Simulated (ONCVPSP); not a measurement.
Pseudopotentials across the periodic table

Generated with ld1.x 7.5 (TM, RRKJ, ultrasoft, PAW), atompaw 4.2 or ONCVPSP 4.0.1. The cutoff is in Ry: for ld1.x and atompaw files where the sum of valence levels is converged to 10 mRy in a Bessel basis, for ONCV files where the hardest occupied wave has 1 mHa per electron of residual kinetic energy. The error is the largest all-electron minus pseudo excitation energy over each file’s own test configurations (ionisations up to +4, promotions, holes and added fractions of an electron), all of which were solved. The labels leave out finer settings (local radius, basis sizes, second energies), which also bear on the numbers. Spin-polarised tests are not counted. The rows are a selection from randomly drawn settings: files with unsolved tests, undetermined cutoffs or missed reference levels are left out.

A true bound ghost makes a file unfit for plane-wave use even where its test errors are small: the radial tests pick states by their node count and pass the ghost by.

| element | potential | cutoff (Ry) | largest error (meV) | bound ghosts |
| --- | --- | --- | --- | --- |
| Mg | ONCV, LDA (Perdew-Wang 92), scalar-relativistic, rc 2.30/1.75 (sp), local p, core correction yes, reference 3s2, qcut 3.4/4.7, projectors 2/0 | 8 | +74 | s |
| Zn | ONCV, PW91, scalar-relativistic, rc 1.10/0.65/1.05/1.10 (spdf), local smoothed, core correction no, reference 3s2 3p6 3d10 4s1.5, qcut 8.5/12.9/17.3/11.5, projectors 2/2/1/2 | 261 | +1.0 | none |
| Br | ONCV, PBE, scalar-relativistic, rc 1.55/1.75/0.70 (spd), local smoothed, core correction yes, reference 3d10 4s1 4p6, qcut 3.5/3.8/18.7, projectors 2/2/1 | 334 | -13 | s, p |
| Ru | ONCV, PBE, scalar-relativistic, rc 1.30/1.40/1.70 (spd), local smoothed, core correction yes, reference 4s2 4p6 4d6, qcut 7.9/8.8/9.7, projectors 2/2/2 | 54 | -4.7 | none |
| Dy | ONCV, LDA (Perdew-Wang 92), scalar-relativistic, rc 1.90/2.40/2.70 (spd), local smoothed, core correction yes, reference 5s2 5p6 5d1 6s1.5, qcut 7/4.5/5, projectors 2/3/2 | 33 | +3.7 | none |
| Cm | ONCV, LDA (Perdew-Wang 92), scalar-relativistic, rc 2.50/2.30/3.25 (spd), local smoothed, core correction yes, reference 6s2 6p6 6d1 7s1, qcut 4.4/4.8/5.5, projectors 2/2/2 | 20 | -240 | none |

(1) Fill in the row for Re: ONCV, LDA (Perdew-Zunger), scalar-relativistic, rc 1.95/1.85/2.50 (spd), local smoothed, core correction no, reference 5s2 5p6 5d5 6s1, qcut 7.5/8.6/5, projectors 2/2/2.

(2) Fill in the row for U: ONCV, LDA (Perdew-Wang 92), non-relativistic, rc 3.20/2.45/1.35/1.65 (spdf), local smoothed, core correction no, reference 5d10 5f3 6s2 6p6 6d1 7s2, qcut 4.6/5.3/13.5/9.7, projectors 2/2/2/2.

(3) Fill in the row for Pt: ONCV, PBE, scalar-relativistic, rc 1.75/1.80/1.90 (spd), local smoothed, core correction yes, reference 5s2 5p6 5d9 6s1, qcut 5.2/7.8/9.1, projectors 2/2/2.

## Answers

(1) cutoff 33 Ry, largest error +34 meV, bound ghosts: none.

(2) cutoff 83 Ry, largest error -3.1 meV, bound ghosts: s.

(3) cutoff 42 Ry, largest error -165 meV, bound ghosts: none.

Time and hardware: 9 timed runs behind this needed 1.6 to 5.2 s of wall time each (median 3.3 s), on one thread (processor not recorded).
